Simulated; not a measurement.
Db II, configuration [Rn] 5f14 6d2 7s2 (the NIST ground configuration). Calculated with a radial shooting solver on a logarithmic mesh with Libxc functionals: Dirac Kohn-Sham, exchange-only PBE, spin-unpolarised, spherical densities, point nucleus; open shells fill j = l - 1/2 first.

Normalised radial functions P(r) = r R(r) (large component), r in bohr:

| r | 6s1/2 |
|---|---|
| 0.002381 | 0.1575 |
| 0.003305 | 0.1660 |
| 0.004552 | 0.1616 |
| 0.006268 | 0.1365 |
| 0.008632 | 0.0828 |
| 0.01198 | -0.0059 |
| 0.0165 | -0.1155 |
| 0.02273 | -0.2128 |
| 0.0313 | -0.2340 |
| 0.04344 | -0.1087 |
| 0.05983 | 0.1410 |
| 0.08239 | 0.3301 |
| 0.1135 | 0.1872 |
| 0.1575 | -0.2718 |
| 0.2169 | -0.4351 |
| 0.2987 | 0.1072 |
| 0.4114 | 0.6464 |
| 0.5711 | 0.1625 |
| 0.7864 | -0.8309 |
| 1.083 | -1.1442 |
| 1.491 | -0.7181 |
| 2.07 | -0.2360 |
| 2.851 | -0.0410 |
| 3.926 | -0.0031 |
| 5.407 | -0.0001 |
| 7.506 | 0.0000 |
| 10.34 | 0.0000 |

6s1/2: eigenvalue -90.736 eV, 5 radial nodes at r = 0.0118, 0.0505, 0.131, 0.285, 0.602 bohr, <r> = 1.11 bohr, 90 % of the charge inside 1.58 bohr.

Cost: the calculation behind this needed 0.34 s (wall time) on one thread (processor not recorded).
